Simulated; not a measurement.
C₄H₁₁As, charge +1, quartet, geometry from GFN2-xTB of the parent state (a state made from the parent by changing its charge; the spin is typed, not shown lowest); HF/STO-3G.

Here is a job for the program.
Input:
```yaml
crystal:
  periodic: [false, false, false]
  atoms:
    - {symbol: C, position_ang: [-0.83316122, 1.27658107, 1.24304788]}
    - {symbol: C, position_ang: [-0.73344256, 0.02351481, 0.38238815]}
    - {symbol: C, position_ang: [-0.87008621, -1.21851579, 1.25927285]}
    - {symbol: C, position_ang: [-1.83703839, 0.03118536, -0.67224718]}
    - {symbol: As, position_ang: [1.04249619, -0.07969482, -0.57345441]}
    - {symbol: H, position_ang: [-1.79691596, 1.31804641, 1.75234834]}
    - {symbol: H, position_ang: [-0.73318524, 2.17315849, 0.63040051]}
    - {symbol: H, position_ang: [-0.04778167, 1.28733430, 1.99951757]}
    - {symbol: H, position_ang: [-0.79786018, -2.12403746, 0.65387815]}
    - {symbol: H, position_ang: [-1.83096123, -1.22802419, 1.77463380]}
    - {symbol: H, position_ang: [-0.07828299, -1.24420087, 2.00985401]}
    - {symbol: H, position_ang: [-1.77479274, -0.86143756, -1.29757801]}
    - {symbol: H, position_ang: [-1.74317674, 0.90752870, -1.31582814]}
    - {symbol: H, position_ang: [-2.82219543, 0.05305933, -0.20539039]}
    - {symbol: H, position_ang: [1.02361566, 1.36449750, -0.99321368]}
    - {symbol: H, position_ang: [1.84153244, 0.30741159, 0.64060304]}
basis:
  gaussian:
    orbitals: STO-3G
hamiltonian:
  xc: hf
total_charge: 1
magnetization: {spin_polarized: false, initial_magnetization: 3}
```

It wrote (shortened):

```
Functional definition: HF
622 factors; integrals over basis functions are off by at most 3.7e-5 eV
mean field evaluation 1: about -64347.3489 eV, gradient 1.4e1 eV
mean field evaluation 2: about -64347.6500 eV, gradient 1.4e1 eV
mean field evaluation 4: about -64349.1375 eV, gradient 1.1e0 eV
mean field evaluation 8: about -64349.1470 eV, gradient 1.5e-2 eV
mean field -64349.14696772 eV, -2364.7875336454 hartree, gradient 2.7e-5 eV, S^2 3.750000; 0 other end points of the search recorded, 0 dependent functions left out
reference -64349.14696772 eV, -2364.7875336454 hartree; 35, 32 occupied and 14, 17 virtual orbitals, 622 factors
Total energy: -64349.14696772 eV, -2364.7875336454 hartree
```
